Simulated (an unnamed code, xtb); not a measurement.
**Ligand exchange: CBrF3 + BH2(SH) → CHF3S + BH2Br**

Gas-phase species: CBrF3 (bromofluoroform) `FC(F)(F)Br`, singlet; BH2(SH), singlet; CHF3S (trifluoromethanethiol) `FC(F)(F)S`, singlet; BH2Br `BBr`, singlet. The partners trade Br for SH: C–Br and B–SH bonds give way to C–SH and B–Br.

Shapes, held fixed at every level: PBE0-D4/def2-TZVP. Programs: unnamed code, xtb 6.7.1, xtb 6.7.1 later snapshot. The zero-point and thermal change to 298 K, harmonic and unscaled (PBE0-D4/def2-TZVP), is -1.0 kJ/mol.

Q: Estimate ΔH(298 K) of this reaction.

A: The highest level, CCSD(T)/def2-TZVPP, gives ΔH(298 K) = -3.6 kJ/mol; the levels span -5.3 to +29.6. That is about zero within the method's error. They disagree on the sign: 3 of 9 are positive. The column of differences is taken from that level and isn't an error. No measured value is set beside it here. Relativity is left out for Br. Outer-core shells of Br are correlated, in sets that cover them unevenly.

| level | kind | ΔH(298 K) (kJ/mol) | less CCSD(T)/def2-TZVPP |
| --- | --- | --- | --- |
| GFN1-xTB | semi-empirical | +29.6 | +33.2 |
| SPW92/def2-TZVPP | LDA | +8.9 | +12.5 |
| PBE-D4/def2-TZVPP | GGA | +6.7 | +10.3 |
| r2SCAN0-D4/def2-TZVPP | global hybrid | -0.9 | +2.7 |
| wB97X-V/def2-TZVPP | range-separated hybrid | -3.2 | +0.4 |
| MP2/def2-TZVPP | perturbation theory | -3.6 | 0.0 |
| CCSD(T)/def2-SVP | coupled cluster or CI | -2.8 | +0.8 |
| CCSD/def2-SVP | coupled cluster or CI | -5.3 | -1.7 |
| CCSD(T)/def2-TZVPP | coupled cluster or CI | -3.6 | 0.0 |

Timing: 40 timed runs behind this, on 1 to 4 threads of various AMD EPYC, Arm Neoverse and Intel Xeon processors (where recorded). Of these: PBE0-D4/def2-TZVP vibrational analysis in the unnamed code (4 runs, 4 to 6 atoms), 8 to 49 s each on 2 to 4 threads. Some hosts were shared with other jobs. The unnamed code was a development build.
